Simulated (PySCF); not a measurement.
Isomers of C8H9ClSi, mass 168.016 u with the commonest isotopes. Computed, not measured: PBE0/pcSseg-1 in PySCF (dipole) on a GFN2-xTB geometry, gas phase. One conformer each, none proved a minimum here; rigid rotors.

Question: Order these by radius of gyration √(Σ m r²/M), largest first.
A. `[Cl:1][c:2]1[cH:3][cH:4][c:5]([SiH:6]2[CH2:7][CH2:8]2)[cH:9][cH:10]1` with C4–C5–Si6–C7 152°
B. `[CH:1]#[C:2]/[CH:3]=[C:4]1/[SiH2:5][C:6](=[CH2:7])[CH2:8][C@@H:9]1[Cl:10]` with C3–C4–Si5–C6 169°, C4–Si5–C6–C7 168°, Si5–C6–C8–C9 30°, C6–C8–C9–Cl10 76°
C. `[CH:1]#[C:2][C:3]#[C:4][C@@H:5]([Cl:6])[C@H:7]1[CH2:8][CH2:9][SiH2:10]1` with C4–C5–C7–C8 68°, C5–C7–C8–C9 133°, C7–C8–C9–Si10 -11°, C8–C9–Si10–C7 9°, C5–C7–Si10–C9 -127°
D. `[CH:1]#[C:2][SiH2:3]/[CH:4]=[CH:5]/[C:6]([Cl:7])=[CH:8]/[CH:9]=[CH2:10]` with C2–Si3–C4–C5 0°, C4–C5–C6–Cl7 0°, C6–C8–C9–C10 -179°
E. `[CH:1]#[C:2]/[CH:3]=[C:4]1\[SiH2:5][C:6](=[CH2:7])[CH2:8][C@H:9]1[Cl:10]` with C3–C4–Si5–C6 -169°, C4–Si5–C6–C7 -167°, Si5–C6–C8–C9 -31°, C6–C8–C9–Cl10 -75°
F. `[CH:1]#[C:2]/[CH:3]=[C:4](/[C:5]#[CH:6])[CH2:7][SiH2:8][CH2:9][Cl:10]` with C3–C4–C7–Si8 91°, C4–C7–Si8–C9 62°, C7–Si8–C9–Cl10 61°
G. `C=CC#C[Si]1(Cl)CC=CC1`

Answer: D (2.991 Å), A (2.814 Å), C (2.775 Å), G (2.691 Å), F (2.589 Å), E (2.402 Å), B (2.368 Å).

Question: Order these by rotational constant C, largest first.
A. `[CH:1]#[C:2][C:3]#[C:4][C@@H:5]([Cl:6])[C@H:7]1[CH2:8][CH2:9][SiH2:10]1` with C4–C5–C7–C8 68°, C5–C7–C8–C9 133°, C7–C8–C9–Si10 -11°, C8–C9–Si10–C7 9°, C5–C7–Si10–C9 -127°
B. `[CH:1]#[C:2]/[CH:3]=[C:4]1\[SiH2:5][C:6](=[CH2:7])[CH2:8][C@H:9]1[Cl:10]` with C3–C4–Si5–C6 -169°, C4–Si5–C6–C7 -167°, Si5–C6–C8–C9 -31°, C6–C8–C9–Cl10 -75°
C. `C=CC#C[Si]1(Cl)CC=CC1`
D. `[Cl:1][c:2]1[cH:3][cH:4][c:5]([SiH:6]2[CH2:7][CH2:8]2)[cH:9][cH:10]1` with C4–C5–Si6–C7 152°
E. `[CH:1]#[C:2]/[CH:3]=[C:4]1/[SiH2:5][C:6](=[CH2:7])[CH2:8][C@@H:9]1[Cl:10]` with C3–C4–Si5–C6 169°, C4–Si5–C6–C7 168°, Si5–C6–C8–C9 30°, C6–C8–C9–Cl10 76°
F. `[CH:1]#[C:2][SiH2:3]/[CH:4]=[CH:5]/[C:6]([Cl:7])=[CH:8]/[CH:9]=[CH2:10]` with C2–Si3–C4–C5 0°, C4–C5–C6–Cl7 0°, C6–C8–C9–C10 -179°
G. `[CH:1]#[C:2]/[CH:3]=[C:4](\[C:5]#[CH:6])[CH2:7][SiH2:8][CH2:9][Cl:10]` with C3–C4–C7–Si8 -101°, C4–C7–Si8–C9 52°, C7–Si8–C9–Cl10 62°
H. `[CH:1]#[C:2]/[CH:3]=[C:4](/[C:5]#[CH:6])[CH2:7][SiH2:8][CH2:9][Cl:10]` with C3–C4–C7–Si8 91°, C4–C7–Si8–C9 62°, C7–Si8–C9–Cl10 61°

Answer: E (584.5 MHz), B (559.2 MHz), G (485.1 MHz), H (466.1 MHz), C (443.9 MHz), A (396.0 MHz), D (385.8 MHz), F (337.0 MHz).

Question: Order these by rotational constant A, smallest first.
A. `[CH:1]#[C:2][C:3]#[C:4][C@@H:5]([Cl:6])[C@H:7]1[CH2:8][CH2:9][SiH2:10]1` with C4–C5–C7–C8 68°, C5–C7–C8–C9 133°, C7–C8–C9–Si10 -11°, C8–C9–Si10–C7 9°, C5–C7–Si10–C9 -127°
B. `[Cl:1][c:2]1[cH:3][cH:4][c:5]([SiH:6]2[CH2:7][CH2:8]2)[cH:9][cH:10]1` with C4–C5–Si6–C7 152°
C. `[CH:1]#[C:2][SiH2:3]/[CH:4]=[CH:5]/[C:6]([Cl:7])=[CH:8]/[CH:9]=[CH2:10]` with C2–Si3–C4–C5 0°, C4–C5–C6–Cl7 0°, C6–C8–C9–C10 -179°
D. `[CH:1]#[C:2]/[CH:3]=[C:4]1\[SiH2:5][C:6](=[CH2:7])[CH2:8][C@H:9]1[Cl:10]` with C3–C4–Si5–C6 -169°, C4–Si5–C6–C7 -167°, Si5–C6–C8–C9 -31°, C6–C8–C9–Cl10 -75°
E. `[CH:1]#[C:2]/[CH:3]=[C:4](/[C:5]#[CH:6])[CH2:7][SiH2:8][CH2:9][Cl:10]` with C3–C4–C7–Si8 91°, C4–C7–Si8–C9 62°, C7–Si8–C9–Cl10 61°
F. `[CH:1]#[C:2]/[CH:3]=[C:4](\[C:5]#[CH:6])[CH2:7][SiH2:8][CH2:9][Cl:10]` with C3–C4–C7–Si8 -101°, C4–C7–Si8–C9 52°, C7–Si8–C9–Cl10 62°

Answer: F (1252 MHz), D (1443 MHz), A (1528 MHz), E (1559 MHz), C (1607 MHz), B (3522 MHz).

```csv
SMILES,point group,Ia (u·Å²),Ib (u·Å²),Ic (u·Å²),κ,μa (D),μb (D),μc (D)
C#C/C=C1\[SiH2]C(=C)C[C@H]1Cl,C1,350.16,684.74,903.76,-0.60,0.25,1.10,1.47
C#C[SiH2]/C=C/C(Cl)=C/C=C,Cs,314.39,1191.27,1499.73,-0.86,0.38,1.72,0.01
C#C/C=C(/C#C)C[SiH2]CCl,C1,324.25,844.52,1084.20,-0.76,0.87,0.56,0.92
C=CC#C[Si]1(Cl)CC=CC1,C1,347.70,946.49,1138.52,-0.82,1.07,1.58,0.04
C#CC#C[C@@H](Cl)[C@H]1CC[SiH2]1,C1,330.79,981.25,1276.37,-0.79,0.69,2.19,0.23
Clc1ccc([SiH]2CC2)cc1,Cs,143.48,1207.18,1310.05,-0.98,1.11,0.25,0.00
C#C/C=C(\C#C)C[SiH2]CCl,C1,403.50,774.08,1041.76,-0.56,0.35,1.71,0.87
C#C/C=C1/[SiH2]C(=C)C[C@@H]1Cl,C1,309.79,709.59,864.57,-0.76,0.27,1.07,1.44
```

Time and hardware: 8 timed runs behind this (PBE0/pcSseg-1 NMR shielding; inputs of 19 atoms) took 47 to 86 s of wall time each (median 65 s), on one thread of Arm Neoverse N1 or Arm Neoverse V2. The hosts were shared with other jobs.
